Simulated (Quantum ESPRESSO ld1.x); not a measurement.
The numbers below are computed, except where a source is named.
Question: Isoelectronic series with 74 electrons, all held in the configuration [Xe] 4f14 5d4 6s2, which need not be the ground one along the series. Code: ld1.x of Quantum ESPRESSO 7.5. Model: scalar-relativistic Kohn-Sham, LDA (Slater exchange, Perdew-Zunger correlation), spin-unpolarised, spherical densities, point nucleus. Total energies (hartree) and orbital eigenvalues (hartree):

| ion | E (hartree) | 5d | 6s | 4f | 5p |
|---|---|---|---|---|---|
| W | -16133.102 | -0.17204 | -0.21723 | -1.22980 | -1.59428 |
| Re+ | -16682.235 | -0.55499 | -0.51266 | -1.96090 | -2.12035 |
| Os2+ | -17242.798 | -1.02591 | -0.86968 | -2.81360 | -2.73891 |
| Ir3+ | -17814.855 | -1.56861 | -1.27854 | -3.76829 | -3.43160 |
| Pt4+ | -18398.490 | -2.17456 | -1.73416 | -4.81462 | -4.18929 |
| Au5+ | -18993.797 | -2.83862 | -2.23348 | -5.94621 | -5.00669 |
| Hg6+ | -19600.879 | -3.55739 | -2.77451 | -7.15874 | -5.88042 |
| Tl7+ | -20219.847 | -4.32844 | -3.35583 | -8.44907 | -6.80818 |
| Bi9+ | -21493.928 | -6.02075 | -4.63565 | -11.2542 | -8.81956 |
| Po10+ | -22149.300 | -6.93957 | -5.33291 | -12.7656 | -9.90104 |
| At11+ | -22817.078 | -7.90562 | -6.06782 | -14.3478 | -11.0320 |
| Rn12+ | -23497.412 | -8.91819 | -6.84015 | -15.9998 | -12.2119 |
| Fr13+ | -24190.455 | -9.97670 | -7.64969 | -17.7207 | -13.4403 |
| Ra14+ | -24896.373 | -11.0807 | -8.49637 | -19.5098 | -14.7169 |
| Ac15+ | -25615.338 | -12.2297 | -9.38015 | -21.3664 | -16.0414 |
| Th16+ | -26347.530 | -13.4234 | -10.3011 | -23.2900 | -17.4135 |
| Pa17+ | -27093.139 | -14.6615 | -11.2592 | -25.2800 | -18.8331 |
| U18+ | -27852.367 | -15.9437 | -12.2546 | -27.3360 | -20.3002 |
| Np19+ | -28625.423 | -17.2699 | -13.2875 | -29.4576 | -21.8145 |
| Pu20+ | -29412.531 | -18.6398 | -14.3580 | -31.6445 | -23.3761 |

Estimate the row of Pb8+.

Answer: E (hartree) -20850.821; 5d -5.15002; 6s -3.97645; 4f -9.81483; 5p -7.78829.

Time and hardware: 21 timed runs behind this needed 0.67 to 0.82 s of wall time each (median 0.76 s), on one thread (processor not recorded).
